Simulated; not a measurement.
Input for the program: R-CCSD(T)/cc-pVDZ on BFH2 (SMILES BF).

Input:
```yaml
crystal:
  periodic: [false, false, false]
  atoms:
    - {symbol: B, position_ang: [-0.64866203, 0.11319049, 0.14290297]}
    - {symbol: F, position_ang: [0.62354797, -0.10880812, -0.13737024]}
    - {symbol: H, position_ang: [-1.14489545, 1.11307954, -0.27813398]}
    - {symbol: H, position_ang: [-1.22372614, -0.69975885, 0.79995128]}
basis:
  gaussian:
    orbitals: cc-pVDZ
magnetization: {spin_polarized: false}
correlation: {method: ccsd_t, electrons: outside_noble_gas}
accuracy: high
relax: {f_tol: 0.0005, max_steps: 60}
scf: {lower_state_search: off}
output: {forces: true}
```

The log:

```
WARN dft: RAYON_NUM_THREADS=2 ignored (pool sized by the plan → 2); use --threads N
Functional definition: HF
these checks for a lower state are left out or cut short: starts, cluster_reference, orbital_swaps, neighbouring_geometries, increment
integrals: 0.02 GiB planned
821 factors; integrals over basis functions are off by at most 1.9e-9 eV
mean field: 0.07 GiB planned
mean field evaluation 1: about -3409.2411 eV, gradient 2.1e1 eV
mean field evaluation 2: about -3409.2413 eV, gradient 2.1e1 eV
mean field evaluation 4: about -3410.2569 eV, gradient 1.8e0 eV
mean field evaluation 8: about -3410.2678 eV, gradient 8.3e-6 eV
mean field -3410.26778181 eV, -125.3250294191 hartree, gradient 1.7e-8 eV, S^2 0.000000; 0 other end points of the search recorded, 0 dependent functions left out
2 core orbitals not correlated
reference -3410.26778181 eV, -125.3250294191 hartree; 6, 6 occupied and 30, 30 virtual orbitals, 821 factors
densities: 0.11 GiB planned
second order -7.49333192 eV of doubles, -0.00000000 eV of singles
coupled cluster: 0.09 GiB planned
cycle   1  -7.71872454 eV  change   -2.3e-1 eV  update   7.1e-2
cycle   2  -7.92756630 eV  change   -2.1e-1 eV  update   2.0e-2
cycle   3  -7.98673215 eV  change   -5.9e-2 eV  update   1.2e-2
cycle   4  -7.98138815 eV  change    5.3e-3 eV  update   3.3e-3
cycle   5  -7.98090574 eV  change    4.8e-4 eV  update   1.1e-3
cycle   6  -7.98129457 eV  change   -3.9e-4 eV  update   2.7e-4
cycle   7  -7.98117619 eV  change    1.2e-4 eV  update   6.3e-5
cycle   8  -7.98117026 eV  change    5.9e-6 eV  update   1.6e-5
cycle   9  -7.98117811 eV  change   -7.8e-6 eV  update   4.8e-6
cycle  10  -7.98117723 eV  change    8.8e-7 eV  update   1.4e-6
cycle  11  -7.98117817 eV  change   -9.4e-7 eV  update   4.4e-7
cycle  12  -7.98117817 eV  change    7.3e-9 eV  update   1.2e-7
cycle  13  -7.98117811 eV  change    5.8e-8 eV  update   4.1e-8
cycle  14  -7.98117809 eV  change    1.5e-8 eV  update   1.5e-8
cycle  15  -7.98117773 eV  change    3.6e-7 eV  update   7.0e-8
cycle  16  -7.98117776 eV  change   -2.4e-8 eV  update   2.2e-8
cycle  17  -7.98117773 eV  change    2.3e-8 eV  update   6.1e-9
cycle  18  -7.98117773 eV  change    1.1e-9 eV  update   2.7e-9
cycle  19  -7.98117773 eV  change    1.2e-9 eV  update  6.4e-10
cycle  20  -7.98117773 eV  change   2.2e-10 eV  update  1.9e-10
perturbative correction -0.13809205 eV, -0.0050747891 hartree
the calculation of the forces begins
relax step   1: F+E_penalty+E_count = -3418.38705159 eV  Δ(F+E_penalty+E_count) = +0.000e0 eV  max|allowed force component| = 8.201e-1 eV/Å  Δτ_max = 0.0000 Å  (36 SCF iters, accepted)
these checks for a lower state are left out or cut short: starts, cluster_reference, orbital_swaps, neighbouring_geometries, increment
integrals: 0.02 GiB planned
821 factors; integrals over basis functions are off by at most 1.9e-9 eV
mean field: 0.07 GiB planned
mean field evaluation 16: about -3410.2656 eV, gradient 1.9e-3 eV
mean field -3410.26558664 eV, -125.3249487480 hartree, gradient 1.1e-8 eV, S^2 0.000000; 0 other end points of the search recorded, 0 dependent functions left out
2 core orbitals not correlated
reference -3410.26558664 eV, -125.3249487480 hartree; 6, 6 occupied and 30, 30 virtual orbitals, 821 factors
densities: 0.11 GiB planned
second order -7.50521274 eV of doubles, -0.00000000 eV of singles
coupled cluster: 0.09 GiB planned
cycle   1  -7.72834575 eV  change   -2.2e-1 eV  update   7.2e-2
cycle   2  -7.93942442 eV  change   -2.1e-1 eV  update   2.0e-2
cycle   3  -7.99986909 eV  change   -6.0e-2 eV  update   1.3e-2
cycle   4  -7.99452257 eV  change    5.3e-3 eV  update   3.4e-3
cycle   5  -7.99400223 eV  change    5.2e-4 eV  update   1.2e-3
cycle   6  -7.99441245 eV  change   -4.1e-4 eV  update   2.9e-4
cycle   7  -7.99428794 eV  change    1.2e-4 eV  update   6.7e-5
cycle   8  -7.99428138 eV  change    6.6e-6 eV  update   1.7e-5
cycle   9  -7.99428998 eV  change   -8.6e-6 eV  update   5.2e-6
cycle  10  -7.99428898 eV  change    1.0e-6 eV  update   1.5e-6
cycle  11  -7.99428987 eV  change   -8.8e-7 eV  update   4.7e-7
cycle  12  -7.99428997 eV  change   -1.0e-7 eV  update   1.3e-7
cycle  13  -7.99428987 eV  change    9.7e-8 eV  update   4.4e-8
cycle  14  -7.99428989 eV  change   -2.4e-8 eV  update   1.9e-8
cycle  15  -7.99428926 eV  change    6.4e-7 eV  update   7.6e-8
cycle  16  -7.99428926 eV  change   -4.9e-9 eV  update   2.6e-8
cycle  17  -7.99428923 eV  change    3.2e-8 eV  update   8.5e-9
cycle  18  -7.99428922 eV  change    7.5e-9 eV  update   3.6e-9
cycle  19  -7.99428922 eV  change  -1.9e-10 eV  update  8.3e-10
perturbative correction -0.13969443 eV, -0.0051336756 hartree
the calculation of the forces begins
relax step   2: F+E_penalty+E_count = -3418.39957029 eV  Δ(F+E_penalty+E_count) = -1.252e-2 eV  max|allowed force component| = 3.091e-1 eV/Å  Δτ_max = 0.0119 Å  (36 SCF iters, accepted)
these checks for a lower state are left out or cut short: starts, cluster_reference, orbital_swaps, neighbouring_geometries, increment
integrals: 0.02 GiB planned
821 factors; integrals over basis functions are off by at most 1.9e-9 eV
mean field: 0.07 GiB planned
mean field evaluation 32: about -3410.2605 eV, gradient 1.1e-8 eV
mean field -3410.26048234 eV, -125.3247611683 hartree, gradient 1.1e-8 eV, S^2 0.000000; 0 other end points of the search recorded, 0 dependent functions left out
2 core orbitals not correlated
reference -3410.26048234 eV, -125.3247611683 hartree; 6, 6 occupied and 30, 30 virtual orbitals, 821 factors
densities: 0.11 GiB planned
second order -7.51083474 eV of doubles, -0.00000000 eV of singles
coupled cluster: 0.09 GiB planned
cycle   1  -7.73239032 eV  change   -2.2e-1 eV  update   7.2e-2
cycle   2  -7.94457081 eV  change   -2.1e-1 eV  update   2.0e-2
cycle   3  -8.00571027 eV  change   -6.1e-2 eV  update   1.3e-2
cycle   4  -8.00034805 eV  change    5.4e-3 eV  update   3.5e-3
cycle   5  -7.99980023 eV  change    5.5e-4 eV  update   1.2e-3
cycle   6  -8.00022581 eV  change   -4.3e-4 eV  update   3.0e-4
cycle   7  -8.00009824 eV  change    1.3e-4 eV  update   6.9e-5
cycle   8  -8.00009119 eV  change    7.0e-6 eV  update   1.8e-5
cycle   9  -8.00010006 eV  change   -8.9e-6 eV  update   5.3e-6
cycle  10  -8.00009904 eV  change    1.0e-6 eV  update   1.5e-6
cycle  11  -8.00009995 eV  change   -9.1e-7 eV  update   4.9e-7
cycle  12  -8.00010016 eV  change   -2.1e-7 eV  update   1.4e-7
cycle  13  -8.00010005 eV  change    1.1e-7 eV  update   4.4e-8
cycle  14  -8.00010004 eV  change    1.1e-8 eV  update   1.7e-8
cycle  15  -8.00009950 eV  change    5.3e-7 eV  update   7.6e-8
cycle  16  -8.00009952 eV  change   -1.4e-8 eV  update   2.2e-8
cycle  17  -8.00009949 eV  change    2.7e-8 eV  update   5.7e-9
cycle  18  -8.00009949 eV  change   4.6e-10 eV  update   2.3e-9
cycle  19  -8.00009949 eV  change    1.0e-9 eV  update  5.6e-10
cycle  20  -8.00009949 eV  change   2.9e-10 eV  update  2.0e-10
perturbative correction -0.14047108 eV, -0.0051622168 hartree
the calculation of the forces begins
relax step   3: F+E_penalty+E_count = -3418.40105290 eV  Δ(F+E_penalty+E_count) = -1.483e-3 eV  max|allowed force component| = 3.853e-2 eV/Å  Δτ_max = 0.0054 Å  (38 SCF iters, accepted)
these checks for a lower state are left out or cut short: starts, cluster_reference, orbital_swaps, neighbouring_geometries, increment
integrals: 0.02 GiB planned
821 factors; integrals over basis functions are off by at most 1.9e-9 eV
mean field: 0.07 GiB planned
mean field -3410.26019633 eV, -125.3247506578 hartree, gradient 3.1e-8 eV, S^2 0.000000; 0 other end points of the search recorded, 0 dependent functions left out
2 core orbitals not correlated
reference -3410.26019633 eV, -125.3247506578 hartree; 6, 6 occupied and 30, 30 virtual orbitals, 821 factors
densities: 0.11 GiB planned
second order -7.51114118 eV of doubles, -0.00000000 eV of singles
coupled cluster: 0.09 GiB planned
cycle   1  -7.73252724 eV  change   -2.2e-1 eV  update   7.2e-2
cycle   2  -7.94477942 eV  change   -2.1e-1 eV  update   2.0e-2
cycle   3  -8.00597174 eV  change   -6.1e-2 eV  update   1.3e-2
cycle   4  -8.00060612 eV  change    5.4e-3 eV  update   3.5e-3
cycle   5  -8.00005482 eV  change    5.5e-4 eV  update   1.2e-3
cycle   6  -8.00048224 eV  change   -4.3e-4 eV  update   3.0e-4
cycle   7  -8.00035474 eV  change    1.3e-4 eV  update   6.9e-5
cycle   8  -8.00034732 eV  change    7.4e-6 eV  update   1.8e-5
cycle   9  -8.00035622 eV  change   -8.9e-6 eV  update   5.4e-6
cycle  10  -8.00035531 eV  change    9.1e-7 eV  update   1.5e-6
cycle  11  -8.00035611 eV  change   -7.9e-7 eV  update   4.9e-7
cycle  12  -8.00035619 eV  change   -7.9e-8 eV  update   1.3e-7
cycle  13  -8.00035621 eV  change   -2.6e-8 eV  update   4.2e-8
cycle  14  -8.00035624 eV  change   -2.2e-8 eV  update   2.0e-8
cycle  15  -8.00035581 eV  change    4.3e-7 eV  update   7.0e-8
cycle  16  -8.00035582 eV  change   -1.9e-8 eV  update   2.0e-8
cycle  17  -8.00035581 eV  change    1.9e-8 eV  update   5.8e-9
cycle  18  -8.00035580 eV  change    2.1e-9 eV  update   2.3e-9
cycle  19  -8.00035580 eV  change   8.4e-10 eV  update  6.1e-10
perturbative correction -0.14051896 eV, -0.0051639764 hartree
the calculation of the forces begins
relax step   4: F+E_penalty+E_count = -3418.40107109 eV  Δ(F+E_penalty+E_count) = -1.819e-5 eV  max|allowed force component| = 6.738e-3 eV/Å  Δτ_max = 0.0006 Å  (32 SCF iters, accepted)
these checks for a lower state are left out or cut short: starts, cluster_reference, orbital_swaps, neighbouring_geometries, increment
integrals: 0.02 GiB planned
821 factors; integrals over basis functions are off by at most 1.9e-9 eV
mean field: 0.07 GiB planned
mean field -3410.26021276 eV, -125.3247512617 hartree, gradient 2.5e-8 eV, S^2 0.000000; 0 other end points of the search recorded, 0 dependent functions left out
2 core orbitals not correlated
reference -3410.26021276 eV, -125.3247512617 hartree; 6, 6 occupied and 30, 30 virtual orbitals, 821 factors
densities: 0.11 GiB planned
second order -7.51113995 eV of doubles, -0.00000000 eV of singles
coupled cluster: 0.09 GiB planned
cycle   1  -7.73250239 eV  change   -2.2e-1 eV  update   7.2e-2
cycle   2  -7.94475858 eV  change   -2.1e-1 eV  update   2.0e-2
cycle   3  -8.00595553 eV  change   -6.1e-2 eV  update   1.3e-2
cycle   4  -8.00058892 eV  change    5.4e-3 eV  update   3.5e-3
cycle   5  -8.00003721 eV  change    5.5e-4 eV  update   1.2e-3
cycle   6  -8.00046512 eV  change   -4.3e-4 eV  update   3.0e-4
cycle   7  -8.00033742 eV  change    1.3e-4 eV  update   6.9e-5
cycle   8  -8.00032969 eV  change    7.7e-6 eV  update   1.8e-5
cycle   9  -8.00033883 eV  change   -9.1e-6 eV  update   5.4e-6
cycle  10  -8.00033795 eV  change    8.7e-7 eV  update   1.5e-6
cycle  11  -8.00033894 eV  change   -9.8e-7 eV  update   4.9e-7
cycle  12  -8.00033894 eV  change    1.1e-9 eV  update   1.3e-7
cycle  13  -8.00033883 eV  change    1.0e-7 eV  update   4.5e-8
cycle  14  -8.00033889 eV  change   -5.8e-8 eV  update   1.9e-8
cycle  15  -8.00033840 eV  change    4.9e-7 eV  update   7.0e-8
cycle  16  -8.00033842 eV  change   -2.4e-8 eV  update   1.7e-8
cycle  17  -8.00033841 eV  change    1.4e-8 eV  update   4.7e-9
cycle  18  -8.00033841 eV  change    1.8e-9 eV  update   1.4e-9
cycle  19  -8.00033841 eV  change  -6.7e-11 eV  update  4.0e-10
perturbative correction -0.14052103 eV, -0.0051640526 hartree
the calculation of the forces begins
relax step   5: F+E_penalty+E_count = -3418.40107220 eV  Δ(F+E_penalty+E_count) = -1.107e-6 eV  max|allowed force component| = 9.583e-5 eV/Å  Δτ_max = 0.0002 Å  (31 SCF iters, accepted)
Total energy: -3418.40107220 eV, -125.6239223279 hartree
Atom 0 at    -0.650230     0.113464     0.143248 Å, force    -0.000096     0.000017     0.000021 eV/Å
Atom 1 at     0.639719    -0.111630    -0.140933 Å, force     0.000044    -0.000008    -0.000010 eV/Å
Atom 2 at    -1.151662     1.126652    -0.283839 Å, force     0.000023    -0.000064     0.000030 eV/Å
Atom 3 at    -1.231563    -0.710783     0.808874 Å, force     0.000028     0.000055    -0.000041 eV/Å
Dipole moment:    -0.136653     0.023846     0.030105 e Å
Checks for a lower state left out: starts, cluster_reference, orbital_swaps, neighbouring_geometries, increment
```

Self-consistency was reached.

Cost: about 10 core-seconds (a rough figure).
